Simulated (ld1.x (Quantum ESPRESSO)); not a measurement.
**What one change does to a pseudopotential (astatine, TM)**

ld1.x (Quantum ESPRESSO) 7.5 input, shortened:

```
&input
   title='At', zed=85., rel=2, dft='PBE', iswitch=3,
   config='[Xe] 4f14 5d10 6s2 6p3 6d-2', rel_dist='average'
 /
 &inputp
   pseudotype=2, tm=.true., lloc=0,
   nlcc=.false.
 /
3
6P  2  1   3.00   0.00  1.90  1.90  0.0
6D  3  2  -2.00   0.40  1.70  1.70  0.0
6S  1  0   2.00   0.00  1.65  1.65  0.0
 &test
   configts(1)='6s2 6p3'
 /
```

Open shells are filled in proportion to 2j + 1 (rel_dist='average').

Change: wave 6p (bound): rc 1.90 bohr becomes 6p (bound): rc 2.00 bohr.

Cutoffs: the cutoffs (Ry, on a coarse ladder) from which the occupation-weighted sum of valence levels, in a spherical-Bessel basis at the reference potential, stays within 10 and 1 mRy of its value at 400 Ry; they do not see the model core or the augmentation charge, which bear on the density cutoff. Errors are all-electron minus pseudo energies relative to the spin-unpolarised reference configuration.

Problem. Predict the effect on cutoff, ghosts and configuration errors.

Solution. The potential gets softer (35 Ry and 70 Ry → 35 Ry and 60 Ry); both files keep a bound ghost (d); of the 7 tests that both files solve, the error grows in 2 and shrinks in 0 by more than 15 % and 0.3 meV (median size 6.3 → 6.4 meV). A larger radius leaves more room for a smooth pseudo-wave, so fewer plane waves are needed.

| quantity | base | changed |
| --- | --- | --- |
| cutoff, loose | 35 Ry | 35 Ry |
| cutoff, tight | 70 Ry | 60 Ry |
| loose cutoff by channel (10 mRy a level) | p 25 Ry, s 30 Ry | p 15 Ry, s 30 Ry |
| bound ghosts | d3/2, d5/2 | d3/2, d5/2 |
| error for 6s2 6p5, meV [ΔE -29.63 eV] | +6.3 | +6.4 |
| error for 6s2 6p4, meV [ΔE -18.93 eV] | +1.1 | +1.2 |
| error for 6s2 6p2, meV [ΔE 27.89 eV] | +2.0 | +2.5 |
| error for 6s2 6p1, meV [ΔE 65.32 eV] | +25 | +29 |
| error for 6s2 6p4.5, meV [ΔE -25.26 eV] | +2.9 | +3.1 |
| error for 6s1 6p5, meV [ΔE -5.75 eV] | +14 | +13 |
| error for 6s2 6p5.3, meV [ΔE -31.37 eV] | +9.1 | +9.1 |

 A true bound ghost makes a file unfit for plane-wave use even where its test errors are small: the radial tests pick states by their node count and pass the ghost by.

Of two timed runs behind this, the shorter took 3.3 s of wall time and the longer 3.4 s, on one thread (processor not recorded).
